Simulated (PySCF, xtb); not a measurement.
Al2(mu-F)2(H)4 (Al2F2H4), SMILES [F][AlH2].[F][AlH2] (of the two monomers; the molecule is their bridged dimer), neutral, multiplicity 1.

GFN2-xTB run with xtb at its own geometry gives an orbital gap of 5.70 eV and a dipole moment of 0.00 D.

Coordinates come from a r2SCAN-D4/def2-SVP optimisation. The isomer is the one that the SMILES or the coordinates give; other isomers of the formula were not compared.

Q: What does HF/def2-TZVP run with PySCF give? (The exact figures need the calculation; the answer reports its results.)

A: gap 13.89 eV (levels -11.93 and 1.96 eV), dipole 0.00 D.
